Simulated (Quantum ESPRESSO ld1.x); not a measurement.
The protactinium ion Pa51+, configuration [Kr] 4d4 (the NIST ground configuration). Method: scalar-relativistic Kohn-Sham, LDA (Slater exchange, Perdew-Zunger correlation), spin-polarised, spherical densities, point nucleus; open shells are filled with parallel spins first; computed with ld1.x of Quantum ESPRESSO 7.5.

Unscreened Slater integrals over Kohn-Sham orbitals (cm^-1). They are taken over the spin-up orbitals. Empty in this configuration: 5s.

integral,value
"F0(4d,4d)",629990
"F2(4d,4d)",320000
"F4(4d,4d)",218320
"F0(4d,4p)",626540
"F2(4d,4p)",319440
"G1(4d,4p)",395280
"G3(4d,4p)",254000
"F0(4d,4s)",640890
"G2(4d,4s)",318550
"F0(4d,3d)",804810
"F2(4d,3d)",243400
"F4(4d,3d)",123410
"G0(4d,3d)",76577
"G2(4d,3d)",99029
"G4(4d,3d)",78487
"F0(4d,5s)",450190
"G2(4d,5s)",52496
"F0(4p,4p)",625150
"F2(4p,4p)",324100
"F0(4p,4s)",638920
"G1(4p,4s)",427660
"F0(4p,3d)",791360
"F2(4p,3d)",230320
"G1(4p,3d)",74223
"G3(4p,3d)",75500
"F0(4p,5s)",449430
"G1(4p,5s)",47514
"F0(4s,4s)",654360
"F0(4s,3d)",817730
"G2(4s,3d)",79978
"F0(4s,5s)",454120
"G0(4s,5s)",35089
"F0(3d,3d)",1440900
"F2(3d,3d)",738180
"F4(3d,3d)",475900
"F0(3d,5s)",514740
"G2(3d,5s)",27075
"F0(5s,5s)",381270

Derived for the open shells (J is the average intra-shell exchange parameter used in DFT+U). 4d: Racah B = F2/49 - 5 F4/441 = 4055 cm^-1, C = 35 F4/441 = 17330 cm^-1, C/B = 4.27, F4/F2 = 0.682, J = (F2 + F4)/14 = 38450 cm^-1.

Timing: the run behind this needed 0.89 s of wall time on one thread (processor not recorded).
